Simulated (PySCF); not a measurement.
F5Si, charge -1. Atoms are numbered in the order given.

```xyz
6

F      0.0000     0.0000     1.6950
Si     0.0000     0.0000     0.0000
F     -1.6604     0.0000     0.0000
F      0.8302     1.4380     0.0000
F      0.8302    -1.4380     0.0000
F      0.0000     0.0000    -1.6950
```
Charge -1, spin multiplicity 1.

The structure is a stationary point at B3LYP-D3(BJ)/def2-SVPD.

Level of theory: r2SCAN/def2-SVPD in PySCF.

Mulliken values depend strongly on the basis, most of all with diffuse functions as here. ESP charges are fitted to the potential on shells at 1.4 to 2.0 van der Waals radii. Atomic charges (e):

```json
[
 {"atom": "F1", "IAO": "-0.60", "ESP fit": "-0.49", "meta-Löwdin": "-0.58", "Mulliken": "-0.73"},
 {"atom": "Si2", "IAO": "1.89", "ESP fit": "1.26", "meta-Löwdin": "1.82", "Mulliken": "2.61"},
 {"atom": "F3", "IAO": "-0.56", "ESP fit": "-0.42", "meta-Löwdin": "-0.55", "Mulliken": "-0.72"},
 {"atom": "F4", "IAO": "-0.56", "ESP fit": "-0.42", "meta-Löwdin": "-0.55", "Mulliken": "-0.72"},
 {"atom": "F5", "IAO": "-0.56", "ESP fit": "-0.42", "meta-Löwdin": "-0.55", "Mulliken": "-0.72"},
 {"atom": "F6", "IAO": "-0.60", "ESP fit": "-0.49", "meta-Löwdin": "-0.58", "Mulliken": "-0.73"}
]
```
